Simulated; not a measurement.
Molecule: C2H5O2Si, net charge 0, doublet state. It need not be the lowest isomer of its formula. 
Coordinates optimised at B3LYP-D3(BJ)/def2-TZVP:
```
O
C 1 1.3556
O 2 1.2191 1 121.71
C 2 1.4387 3 124.33 1 -180.00
H 4 1.0789 2 118.32 3 0.00
H 4 1.0793 5 120.76 2 180.00
Si 1 1.6916 2 118.93 3 0.00
H 7 1.4751 1 110.60 2 -61.87
H 7 1.4751 8 111.28 1 -123.35
H 7 1.4755 8 110.57 9 -123.28
```
Charge 0, spin multiplicity 2.

Property: atomisation energy (electronic, to ground-state atoms); the coupled-cluster value holds the core correlation from cc-pwCVTZ, in kcal/mol. Cores are frozen in the correlated levels unless marked. UHF or UKS for open shells. Spin-orbit coupling is left out. No relativistic terms. CBS marks a two-point X^-3 extrapolation of the correlation energy; Hartree-Fock from the larger set.

Level to compare with: CCSD(T)/CBS(cc-pV(T+d)Z,cc-pV(Q+d)Z) plus the core term, 928.9 kcal/mol. It is a level with limits of its own, and the differences hold the functionals' basis error too.

**Question.** Rank these functionals by how close they come to CCSD(T)/CBS(cc-pV(T+d)Z,cc-pV(Q+d)Z), closest first: SVWN5/def2-TZVPD; r2SCANh/def2-TZVPD; B97M-V/def2-TZVPD; r2SCAN0/def2-TZVPD.

**Answer.** B97M-V/def2-TZVPD (meta-GGA with VV10, 929.1 kcal/mol, difference 0.2), r2SCANh/def2-TZVPD (hybrid meta-GGA, 925.0 kcal/mol, difference -3.9), r2SCAN0/def2-TZVPD (hybrid meta-GGA, 912.9 kcal/mol, difference -16.0), SVWN5/def2-TZVPD (LDA, 1071.1 kcal/mol, difference 142.2)
